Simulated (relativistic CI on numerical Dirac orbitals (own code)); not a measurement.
## Electric-dipole lines of Db60+

These numbers are calculated, not measured: Dirac-Coulomb-Breit CI, KLI orbitals optimised for each configuration, QED by a radiative potential, unscaled Slater integrals (own radial code, finite nucleus).

Configuration list (outside the closed core [Ar] 3d10): 4s²4p⁶4d⁹, 4s²4p⁶4d⁸4f, 4s²4p⁵4d¹⁰, 4s²4p⁵4d⁹4f, 4s4p⁶4d¹⁰, 4s4p⁶4d⁹4f, 4s²4p⁶4d⁸5s, 4s²4p⁶4d⁷4f5s, 4s²4p⁶4d⁸5p, 4s²4p⁶4d⁸5d, 4s²4p⁵4d⁹5s, 4s²4p⁶4d⁷5s², 4s²4p⁶4d⁶4f5s², 4s²4p⁵4d⁷4f5s², 4s4p⁶4d⁷4f5s². Double excitations out of closed p, d and f shells are left out; levels of such configurations are missing from the list, as are those of other unlisted configurations, and high levels can miss mixing partners.

```csv
λ vac (Å),Lower,Upper,A (s⁻¹),gf,Branching (%)
9.4473,4s²4p⁶4d⁹ ²D5/2 [1],4s²4p⁶4d⁸5p ²F°7/2 [185],1.42e+13,1.52e+00,99.6
13.442,4s²4p⁶4d⁹ ²D3/2 [2],4s²4p⁵4d¹⁰ ²P°1/2 [159],3.73e+13,2.02e+00,100.0
13.492,4s²4p⁶4d⁸4f ²K°13/2 [37],4s²4p⁵4d⁹4f ²I11/2 [193],2.08e+13,6.82e+00,61.3
23.985,4s²4p⁶4d⁹ ²D5/2 [1],4s²4p⁶4d⁸4f ²P°3/2 [69],1.37e+13,4.73e+00,99.9
24.300,4s²4p⁶4d⁹ ²D5/2 [1],4s²4p⁶4d⁸4f ²F°7/2 [68],1.09e+13,7.74e+00,100.0
24.318,4s²4p⁶4d⁹ ²D5/2 [1],4s²4p⁶4d⁸4f ²D°5/2 [67],9.73e+12,5.18e+00,99.1
24.395,4s²4p⁶4d⁹ ²D3/2 [2],4s²4p⁶4d⁸4f ²F°5/2 [83],1.09e+13,5.85e+00,100.0
24.694,4s²4p⁶4d⁹ ²D3/2 [2],4s²4p⁶4d⁸4f ²D°3/2 [82],8.97e+12,3.28e+00,100.0
27.737,4s²4p⁶4d⁸4f ⁴I°15/2 [15],4s²4p⁵4d⁹4f ⁴H13/2 [116],4.40e+12,7.11e+00,79.7
27.768,4s²4p⁶4d⁸4f ²I°13/2 [6],4s²4p⁵4d⁹4f ²H11/2 [101],4.55e+12,6.32e+00,82.7
27.823,4s²4p⁶4d⁸4f ⁴F°7/2 [5],4s²4p⁵4d⁹4f ⁴F5/2 [96],2.54e+12,1.77e+00,50.4
27.831,4s²4p⁶4d⁸4f ⁴H°13/2 [18],4s²4p⁵4d⁹4f ⁴G11/2 [118],3.32e+12,4.62e+00,64.2
27.918,4s²4p⁶4d⁸4f ⁴H°11/2 [9],4s²4p⁵4d⁹4f ⁴G9/2 [102],3.94e+12,4.60e+00,73.7
28.019,4s²4p⁶4d⁸4f ⁴G°9/2 [7],4s²4p⁵4d⁹4f ²G7/2 [99],3.47e+12,3.27e+00,69.7
29.407,4s²4p⁶4d⁸4f ²H°9/2 [12],4s²4p⁵4d⁹4f ²H9/2 [95],1.59e+12,2.06e+00,63.1
29.673,4s²4p⁶4d⁸4f ²I°13/2 [6],4s²4p⁵4d⁹4f ²I13/2 [87],1.01e+12,1.87e+00,82.7
29.779,4s²4p⁶4d⁹ ²D3/2 [2],4s²4p⁶4d⁸4f ²D°3/2 [71],1.83e+12,9.74e-01,96.1
30.265,4s²4p⁶4d⁹ ²D3/2 [2],4s²4p⁶4d⁸4f ²F°5/2 [70],1.21e+12,9.93e-01,62.3
30.351,4s²4p⁶4d⁹ ²D5/2 [1],4s²4p⁶4d⁸4f ²F°5/2 [28],1.24e+12,1.02e+00,100.0
30.357,4s²4p⁶4d⁹ ²D5/2 [1],4s²4p⁶4d⁸4f ²F°7/2 [27],1.21e+12,1.33e+00,100.0
```

Terms are leading LS components. Brackets give the number of a level in order of energy, since labels repeat. The list gives strong lines, with weight on those to low levels, without lines whose two gauges differ by over a factor of 2.5, among the lowest 200 of 2742 levels, so that lines to higher ones, which can be the strongest, are missing. Levels whose partners in the same complex of configurations lie outside the list can be far off, and so can their lines. Rates are taken at the computed energies, electric ones in the length gauge.

At this charge energies of transitions that change n are usually good to better than 1 %, and those within a shell (Δn = 0) to a few per cent.

(1) From the table, what is the radiative lifetime of 4s²4p⁶4d⁸5p ²F°7/2?

Answers

(1) The listed rates from this level add up to about 1.42e+13 s⁻¹, 100 % of its decay; with all channels τ = 7.02e-14 s.

LS names give the leading component of a level, which can be under half, so a name can repeat, a term be missing and a line seem to break the LS rules.

The calculation behind this needed 1.4 s (wall time) on one thread of Intel Xeon 6975P-C (Granite Rapids). The host was shared, so the time is rough.
